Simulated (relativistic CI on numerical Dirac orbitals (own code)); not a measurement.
## One change at a time: Fl⁷⁹⁺

Base calculation: Dirac-Coulomb-Breit CI, orbitals from a KLI potential per configuration, model QED, unscaled Slater integrals.

Configurations in the expansion (outside the closed core [Ar] 3d10): 4s²4p⁵, 4s²4p⁴4d, 4s4p⁶, 4s²4p⁴4f, 4s4p⁵4d, 4s4p⁵4f, 4s²4p³4d4f, 4s4p⁴4d², 4p⁶4d, 4p⁶4f, 4p⁵4d², 4p⁴4d³, 4p⁴4d²4f. Double excitations out of closed p, d and f shells are left out; levels of such configurations are missing from the list, as are those of other unlisted configurations, and high levels can miss mixing partners.

Variants: (1) QED terms removed. Shifts of the energy above 4s²4p⁵ ²P°3/2, in eV, for the lowest level and the first level of each name with at least 55 % of one term (blank where a level changes its place among those of its configuration and J or its character, or is not in the variant):

| Level | Base | Δ(1) |
| --- | --- | --- |
| 4s²4p⁵ ²P°3/2 | 0.00 | 0.00 |
| 4s²4p⁴4d ⁴F9/2 | 483.97 | +1.88 |
| 4s²4p⁴4d ²P1/2 | 493.16 | +1.89 |
| 4s²4p⁴4d ²D5/2 | 508.57 | +1.88 |
| 4s²4p⁴4f ⁴D°1/2 | 845.35 | +2.37 |
| 4s²4p⁴4f ⁴G°11/2 | 901.59 | +2.18 |
| 4s²4p⁴4f ²F°7/2 | 911.63 | +2.19 |
| 4s²4p⁵ ²P°1/2 | 1043.50 | +0.34 |
| 4s4p⁶ ²S1/2 | 1272.98 | +6.13 |
| 4s²4p⁴4d ⁴D1/2 | 1333.03 | +2.56 |

At this charge energies of transitions that change n are usually good to better than 1 %, and those within a shell (Δn = 0) to a few per cent.

Ionisation energy from the two ground configurations alone: base 6706.76 eV; QED terms removed 6708.67 eV.

LS names give the leading component of a level, which can be under half, so a name can repeat, a term be missing and a line seem to break the LS rules.

Cost: of two timed runs behind this, the shorter needed 2 s of wall time and the longer 2.4 s, on one thread of Arm Neoverse N1. The hosts were shared with other jobs.
